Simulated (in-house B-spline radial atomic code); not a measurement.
Whole-atom quantities along the 5-electron series, configuration [He] 2s2 2p1. Computed with an all-electron radial atomic-structure program (B-spline basis): non-relativistic Hartree-Fock, average of the configuration, point nuclei.

For ions that NIST doesn't list, the configuration is carried over from the isoelectronic series.

This level leaves out relativity, spin-orbit splitting included, which matters for heavy ions.

```tsv
ion	Z	E/Z² (Eh)	Σ<r²> (bohr²)	n(0)/Z³ (bohr⁻³)	Lamb diamagnetic shielding (ppm)	repulsion over attraction
Th85+	90	-1.3493	0.015459	0.70683	4351.8	0.0093665
Pa86+	91	-1.3496	0.015114	0.70693	4400.61	0.0092643
U87+	92	-1.3498	0.01478	0.70703	4449.43	0.0091643
Np88+	93	-1.3501	0.014458	0.70713	4498.24	0.0090665
Pu89+	94	-1.3504	0.014145	0.70722	4547.05	0.0089707
Am90+	95	-1.3506	0.013843	0.70731	4595.87	0.0088769
Cm91+	96	-1.3509	0.01355	0.70741	4644.68	0.0087851
Bk92+	97	-1.3511	0.013267	0.7075	4693.49	0.0086951
Cf93+	98	-1.3514	0.012992	0.70758	4742.31	0.0086069
Es94+	99	-1.3516	0.012726	0.70767	4791.12	0.0085206
Fm95+	100	-1.3518	0.012468	0.70775	4839.94	0.0084359
Md96+	101	-1.3521	0.012218	0.70784	4888.75	0.0083529
No97+	102	-1.3523	0.011975	0.70792	4937.56	0.0082715
Lr98+	103	-1.3525	0.011739	0.708	4986.38	0.0081917
Rf99+	104	-1.3527	0.01151	0.70808	5035.19	0.0081134
Db100+	105	-1.3529	0.011288	0.70815	5084	0.0080366
Sg101+	106	-1.3531	0.011072	0.70823	5132.82	0.0079613
Bh102+	107	-1.3533	0.010862	0.7083	5181.63	0.0078873
Hs103+	108	-1.3535	0.010659	0.70838	5230.45	0.0078147
Mt104+	109	-1.3537	0.01046	0.70845	5279.26	0.0077434
Ds105+	110	-1.3539	0.010268	0.70852	5328.07	0.0076734
Rg106+	111	-1.3541	0.01008	0.70858	5376.89	0.0076047
```

Q: With what power of Z does the column «Σ<r²> (bohr²)» change over this range?

A: A fit of the logarithm of its size against log Z from Z = 90 to 111 has slope -2.04. Unscreened non-relativistic hydrogenic orbitals would give -2.

Timing: 22 timed runs behind this needed 0.02 to 0.03 s of wall time each (median 0.03 s), on one thread (processor not recorded).
